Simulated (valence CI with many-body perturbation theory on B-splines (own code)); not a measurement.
**E1 line list for Cf⁸³⁺**

Calculated by relativistic CI+MBPT: five valence electrons over a frozen Dirac-Fock core [Ne], radial functions for each j: 11 s, 11 p, 10 d, 8 f, 5 g, 2 h, with the one-electron correlation potential Σ1 (screened to all orders), the two-electron term Σ2, the three-electron term Σ3, Breit, model QED; selected single and double excitations, second order for the rest, scaled by the run's own slope (own B-spline code, finite nucleus).

The last digits are not significant, and no measured levels were compared; by estimate large intervals hold to a few tenths of a per cent, small ones and those within an open d or f shell to about a per cent. Among the levels kept, up to 3400 cm⁻¹ of a level comes from second order outside the variational space, and about a tenth of that is noise between levels of different J, which matters for small intervals.

Lines 201 to 250 of 596 in falling wavelength, among levels below 293.74 Ry, chosen from the strongest by gf and those to the six lowest levels. Wavelengths and rates use the calculated energies. Electric multipoles are in the length gauge, E1 and E2 with the static RPA response of the core. Weak lines are less certain than strong ones. Lines between different terms over intervals too small for the method are left out, as are lines whose strength nearly cancels. The highest levels of a list are the least certain.

Levels are named by their leading jj configuration (3d3/2^4 stands for four electrons in 3d with j = 3/2), which in mixed levels can hold well under half, so a name can repeat and another be missing. Letters in brackets count levels of one name in rising energy.

```tsv
λ vac (nm)	Upper	Lower	A (s⁻¹)	S (a.u.)
1.824	(3s^2 3p3/2 3d3/2 3d5/2) J=5/2 [d]	(3s^2 3p3/2^2 3d3/2) J=3/2 [a]	2.45e+11	4.40e-03
1.816	(3s 3p1/2^2 3d3/2 3d5/2) J=5/2 [b]	(3s 3p1/2^2 3p3/2 3d3/2) J=5/2 [a]	3.57e+11	6.33e-03
1.793	(3s^2 3p1/2 3p3/2 3d5/2) J=1/2	(3s^2 3p1/2 3p3/2^2) J=3/2	1.85e+11	1.05e-03
1.584	(3s^2 3p1/2 3p3/2^2) J=5/2	(3s^2 3p1/2^2 3d5/2) J=5/2	4.98e+08	5.87e-06
1.128	(3s^2 3p1/2 3p3/2^2) J=5/2	(3s^2 3p1/2^2 3d3/2) J=3/2	9.94e+09	4.22e-05
0.8912	(3s 3p1/2^2 3p3/2 3d3/2) J=7/2	(3s^2 3p1/2^2 3d5/2) J=5/2	9.14e+10	2.55e-04
0.8774	(3s 3p1/2^2 3p3/2 3d3/2) J=3/2 [b]	(3s^2 3p1/2^2 3d5/2) J=5/2	1.13e+10	1.51e-05
0.8743	(3s^2 3p1/2 3d3/2^2) J=5/2	(3s^2 3p1/2^2 3d5/2) J=5/2	1.42e+10	2.81e-05
0.8516	(3s 3p1/2^2 3p3/2 3d3/2) J=5/2 [b]	(3s^2 3p1/2^2 3d5/2) J=5/2	6.21e+09	1.14e-05
0.8149	(3s^2 3p1/2 3d3/2^2) J=3/2	(3s^2 3p1/2^2 3d5/2) J=5/2	1.54e+10	1.64e-05
0.7595	(3s 3p1/2 3p3/2^2 3d5/2) J=7/2 [a]	(3s^2 3p1/2 3p3/2 3d5/2) J=5/2 [b]	2.30e+12	3.97e-03
0.7493	(3s 3p1/2 3p3/2^2 3d5/2) J=7/2 [a]	(3s^2 3p1/2 3p3/2 3d5/2) J=5/2 [a]	9.28e+11	1.54e-03
0.7479	(3s 3p1/2 3p3/2^2 3d5/2) J=9/2 [b]	(3s^2 3p1/2 3p3/2 3d5/2) J=7/2 [b]	2.83e+12	5.85e-03
0.7479	(3s 3p1/2 3p3/2^2 3d3/2) J=5/2 [b]	(3s^2 3p1/2 3p3/2 3d3/2) J=3/2 [c]	3.03e+12	3.75e-03
0.7441	(3s 3p1/2 3p3/2^3) J=3/2 [a]	(3s^2 3p1/2 3p3/2^2) J=1/2	3.76e+11	3.06e-04
0.7409	(3s 3p1/2 3p3/2^2 3d3/2) J=1/2 [a]	(3s^2 3p1/2 3p3/2 3d3/2) J=1/2 [a]	5.61e+12	2.25e-03
0.7408	(3s 3p1/2 3p3/2^2 3d5/2) J=1/2 [b]	(3s^2 3p1/2 3p3/2 3d5/2) J=3/2 [b]	4.81e+12	1.93e-03
0.7407	(3s 3p1/2 3p3/2^2 3d5/2) J=9/2 [a]	(3s^2 3p1/2 3p3/2 3d5/2) J=7/2 [a]	6.56e+12	1.31e-02
0.7401	(3s 3p1/2 3p3/2^2 3d3/2) J=5/2 [a]	(3s^2 3p1/2 3p3/2 3d3/2) J=3/2 [b]	2.40e+12	2.88e-03
0.7387	(3s 3p1/2 3p3/2^2 3d3/2) J=5/2 [c]	(3s^2 3p1/2 3p3/2 3d3/2) J=3/2 [c]	1.65e+12	1.97e-03
0.7382	(3s 3p1/2 3p3/2^2 3d5/2) J=7/2 [a]	(3s^2 3p1/2 3p3/2 3d5/2) J=7/2 [a]	4.69e+12	7.45e-03
0.7377	(3s 3p1/2 3p3/2^2 3d3/2) J=7/2 [b]	(3s^2 3p1/2 3p3/2 3d3/2) J=5/2 [b]	1.78e+12	2.81e-03
0.7371	(3s 3p1/2 3p3/2^2 3d3/2) J=3/2 [a]	(3s^2 3p1/2 3p3/2 3d3/2) J=3/2 [a]	3.32e+12	2.62e-03
0.7364	(3s 3p1/2 3p3/2^2 3d3/2) J=3/2 [e]	(3s^2 3p1/2 3p3/2 3d3/2) J=1/2 [b]	3.51e+12	2.77e-03
0.7363	(3p1/2^2 3p3/2^2 3d3/2) J=7/2	(3s 3p1/2^2 3p3/2 3d3/2) J=5/2 [b]	2.63e+12	4.14e-03
0.7360	(3s 3p1/2 3p3/2^2 3d3/2) J=5/2 [a]	(3s^2 3p1/2 3p3/2 3d3/2) J=5/2 [a]	1.99e+12	2.35e-03
0.7340	(3s 3p1/2 3p3/2^3) J=3/2 [a]	(3s^2 3p1/2 3p3/2^2) J=5/2	3.43e+11	2.68e-04
0.7331	(3s 3p1/2 3p3/2^2 3d5/2) J=11/2	(3s^2 3p1/2 3p3/2 3d5/2) J=9/2	5.31e+12	1.24e-02
0.7330	(3s 3p1/2 3p3/2^2 3d5/2) J=1/2 [a]	(3s^2 3p1/2 3p3/2 3d5/2) J=3/2 [a]	6.72e+12	2.61e-03
0.7329	(3s 3p1/2^2 3p3/2 3d3/2) J=5/2 [a]	(3s^2 3p1/2^2 3d3/2) J=3/2	9.60e+10	1.12e-04
0.7322	(3s 3p1/2 3p3/2^2 3d5/2) J=9/2 [b]	(3s^2 3p1/2 3p3/2 3d5/2) J=9/2	3.75e+12	7.27e-03
0.7321	(3s 3p1/2 3p3/2^2 3d5/2) J=7/2 [b]	(3s^2 3p1/2 3p3/2 3d5/2) J=5/2 [b]	2.56e+12	3.96e-03
0.7319	(3s 3p1/2^2 3p3/2 3d3/2) J=3/2 [a]	(3s^2 3p1/2^2 3d3/2) J=3/2	7.42e+11	5.75e-04
0.7312	(3s 3p1/2^2 3p3/2 3d5/2) J=5/2	(3s^2 3p1/2^2 3d5/2) J=5/2	2.70e+12	3.12e-03
0.7309	(3s 3p1/2^2 3p3/2^2) J=5/2	(3s^2 3p1/2^2 3p3/2) J=3/2	3.96e+12	4.58e-03
0.7303	(3s 3p1/2 3p3/2^2 3d3/2) J=5/2 [a]	(3s^2 3p1/2 3p3/2 3d3/2) J=3/2 [a]	3.03e+12	3.49e-03
0.7299	(3s 3p1/2^2 3p3/2 3d3/2) J=1/2 [a]	(3s^2 3p1/2^2 3d3/2) J=3/2	1.04e+11	4.00e-05
0.7297	(3s 3p1/2 3p3/2^2 3d5/2) J=9/2 [c]	(3s^2 3p1/2 3p3/2 3d5/2) J=7/2 [b]	5.97e+12	1.15e-02
0.7287	(3s 3p1/2 3p3/2^2 3d3/2) J=7/2 [a]	(3s^2 3p1/2 3p3/2 3d3/2) J=5/2 [a]	9.00e+12	1.37e-02
0.7276	(3s 3p1/2 3p3/2^2 3d5/2) J=3/2 [b]	(3s^2 3p1/2 3p3/2 3d5/2) J=5/2 [b]	3.38e+12	2.57e-03
0.7276	(3s 3p1/2 3p3/2^2 3d3/2) J=7/2 [c]	(3s^2 3p1/2 3p3/2 3d3/2) J=5/2 [b]	1.14e+13	1.74e-02
0.7275	(3s 3p1/2 3p3/2^3) J=3/2 [a]	(3s^2 3p1/2 3p3/2^2) J=3/2	1.18e+13	8.94e-03
0.7275	(3s 3p1/2 3p3/2^2 3d3/2) J=5/2 [e]	(3s^2 3p1/2 3p3/2 3d3/2) J=3/2 [c]	4.70e+12	5.35e-03
0.7274	(3s 3p1/2 3p3/2^2 3d3/2) J=9/2	(3s^2 3p1/2 3p3/2 3d3/2) J=7/2	9.74e+12	1.85e-02
0.7271	(3s 3p1/2^2 3p3/2 3d5/2) J=7/2 [a]	(3s^2 3p1/2^2 3d5/2) J=5/2	4.66e+11	7.07e-04
0.7269	(3s 3p1/2 3p3/2^2 3d5/2) J=5/2 [d]	(3s^2 3p1/2 3p3/2 3d5/2) J=3/2 [b]	2.20e+12	2.50e-03
0.7267	(3s 3p1/2 3p3/2 3d3/2^2) J=3/2 [g]	(3s^2 3p1/2 3d3/2^2) J=3/2	6.51e+12	4.93e-03
0.7267	(3s 3p1/2 3p3/2^2 3d5/2) J=7/2 [c]	(3s^2 3p1/2 3p3/2 3d5/2) J=5/2 [b]	5.89e+12	8.93e-03
0.7255	(3s 3p1/2 3p3/2^2 3d5/2) J=3/2 [c]	(3s^2 3p1/2 3p3/2 3d5/2) J=1/2	6.92e+12	5.22e-03
0.7252	(3s 3p1/2 3p3/2^2 3d5/2) J=5/2 [a]	(3s^2 3p1/2 3p3/2 3d5/2) J=3/2 [a]	5.83e+12	6.59e-03
```

The run behind this took 2.7 min of wall time on one thread of Arm Neoverse V1. The host was shared with other jobs.
